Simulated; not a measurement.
Species: Cs. Configuration: [Xe] 6s1.

All-electron calculation, non-relativistic Kohn-Sham, Tao-Mo meta-GGA, spin-polarised, spherical densities, point nucleus; open shells are filled with parallel spins first (spin-orbit coupling, left out, can overturn this in heavy ions); meta-GGA in the generalised Kohn-Sham scheme; relativity is left out, which matters for an element this heavy. Program: a radial shooting solver on a logarithmic mesh with Libxc functionals.

Energy parts (hartree):
part                       energy
total                  -7555.2325
kinetic                 7552.6862
electron-nucleus      -17910.1929
Hartree                 2987.6276
exchange-correlation    -185.3534

Orbitals (lengths in bohr, moments of r in powers of bohr; <r^-3> diverges for s and p1/2):
orbital,occ.,eigenvalue (hartree),<1/r>,<r^2>,<r^4>,<r^-3>
1s up,1,-1259.023,54.49,0.001020,2.628e-06,-
1s down,1,-1259.022,54.49,0.001020,2.628e-06,-
2s up,1,-192.2734,12.53,0.01652,0.0004620,-
2s down,1,-192.2733,12.53,0.01652,0.0004620,-
2p up,3,-181.0267,12.54,0.01239,0.0003000,5501
2p down,3,-181.0266,12.54,0.01239,0.0003000,5501
3s up,1,-39.97838,4.610,0.1116,0.01878,-
3s down,1,-39.97830,4.610,0.1116,0.01878,-
3p up,3,-35.20971,4.534,0.1064,0.01786,1050
3p down,3,-35.20962,4.534,0.1064,0.01786,1050
3d up,5,-26.41441,4.406,0.08850,0.01414,172.6
3d down,5,-26.41432,4.406,0.08850,0.01414,172.6
4s up,1,-7.52396,1.907,0.5911,0.5094,-
4s down,1,-7.52385,1.907,0.5911,0.5093,-
4p up,3,-5.80541,1.810,0.6424,0.6204,212.3
4p down,3,-5.80524,1.810,0.6423,0.6202,212.3
4d up,5,-2.85014,1.589,0.8030,1.073,27.95
4d down,5,-2.84974,1.589,0.8028,1.072,27.95
5s up,1,-0.91889,0.7096,3.749,21.02,-
5s down,1,-0.91764,0.7094,3.752,21.05,-
5p up,3,-0.50807,0.6127,5.033,40.38,24.84
5p down,3,-0.50637,0.6136,5.002,39.47,24.90
6s up,1,-0.07967,0.2030,40.15,2467,-

The highest occupied level is 6s up at -2.168 eV. Summed over all electrons, <r^2> = 92.68 bohr^2, which gives a Langevin (diamagnetic) susceptibility term of -73.4 x 10^-6 cm^3/mol. Virial ratio -V/T = 2.00034.

Cost: the run behind this needed 0.34 s of wall time on one thread (processor not recorded).
